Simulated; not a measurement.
Exchange energies: the exact (Fock) value of the Kohn-Sham orbitals and density-functional approximations, as 100 (|E| - |E exact|)/|E exact|, negative where the magnitude is too small. Species: Bh [Rn] 5f14 6d5 7s2; Hg [Hg]; Mn [Ar] 3d5 4s2; Pb3+ [Xe] 4f14 5d10 6s1. Method: non-relativistic Kohn-Sham, r2SCAN, spin-polarised, spherical densities, point nucleus; meta-GGA in the generalised Kohn-Sham scheme; computed with a radial shooting solver on a logarithmic mesh with Libxc functionals. Every spin shell is full or empty, so the densities are truly spherical. Functionals are evaluated on that one density, not self-consistently.

functional             Bh        Hg        Mn      Pb3+
exact (hartree)  -553.145  -345.132  -50.9188  -358.502
LDA                 -3.34     -3.79     -6.45     -3.79
RPBE                -0.25     -0.21     +0.10     -0.25
PW86                -0.49     -0.37     +0.47     -0.42
OPTX                +2.22     +1.91     +0.61     +1.91
WC                  -0.56     -0.61     -1.05     -0.64
AM05                -3.19     -3.59     -5.78     -3.59
EV93                -0.59     -0.50     +0.68     -0.53
TPSS                -0.50     -0.41     +0.24     -0.45
revTPSS             -0.89     -0.89     -0.50     -0.92
SCAN                -0.03     +0.07     +0.39     +0.04
r2SCAN              -0.25     -0.16     +0.12     -0.19
MS2                 -0.69     -0.65     -0.03     -0.69
TASK                -1.63     -1.81     -2.74     -1.80

Timing: 4 timed runs behind this needed 0.31 to 0.6 s of wall time each, on one thread (processor not recorded).
